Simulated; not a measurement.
Reactions of C₂H₄Cl₄Si₂ (`Cl[SiH2]C=C[Si](Cl)(Cl)Cl`).

Program: an electronic-structure code. Geometries: PBE0-D4/def2-TZVP. ΔE: electronic, gas phase. CCSD(T)/CBS adds triple-zeta CCSD(T) − MP2 to the extrapolated MP2 energy (def2 sets, frozen cores). This one scheme is used for every species. Double bonds are as drawn, so ΔE can hold a change between cis and trans. Elements past krypton have def2 core potentials. For Br, I outer-core shells are correlated without core-valence functions, which leaves a few kJ/mol of doubt a bond. Scalar relativity is left out up to krypton. One conformer a species, not always the lowest.

Order these by ΔE at CCSD(T)/CBS, lowest first. (Estimate.)
A. `Cl[SiH2]/C=C\[Si](Cl)(Cl)Cl` + PH₃ → `P[SiH2]Cl` + `C=C[Si](Cl)(Cl)Cl`
B. `Cl[SiH2]/C=C\[Si](Cl)(Cl)Cl` + HI → `Cl[SiH2]I` + `C=C[Si](Cl)(Cl)Cl`
C. `Cl[SiH2]/C=C\[Si](Cl)(Cl)Cl` + `N=CO` → `O/C=N/[SiH2]Cl` + `C=C[Si](Cl)(Cl)Cl`
D. `Cl[SiH2]/C=C\[Si](Cl)(Cl)Cl` + HBr → `Cl[SiH2]Br` + `C=C[Si](Cl)(Cl)Cl`
E. `Cl[SiH2]/C=C\[Si](Cl)(Cl)Cl` + CH₃OH → `CO[Si](Cl)(Cl)Cl` + `C=C[SiH2]Cl`
F. `Cl[SiH2]/C=C\[Si](Cl)(Cl)Cl` + `C=CS` → `C=CS[Si](Cl)(Cl)Cl` + `C=C[SiH2]Cl`

E (-27.4 kcal/mol), D (-24.7 kcal/mol), B (-22.7 kcal/mol), C (-17.7 kcal/mol), F (-13.5 kcal/mol), A (-7.1 kcal/mol).

Largest T1 diagnostic: 0.014, for `N=CO`.

Wall-clock times of runs on species here (2 to 12 atoms): PBE0-D4/def2-TZVP relaxation (15 runs), 2 to 43 s each on 2 to 4 threads, plus one NVIDIA H100 GPU for 2 of the runs; PBE0-D4/def2-TZVP vibrational analysis (12 runs), 3.5 s to 3.6 min each on 2 to 4 threads. They ran on various AMD EPYC, Arm Neoverse and Intel Xeon processors (where recorded). Some hosts and some GPUs were shared, and the program was a development build.
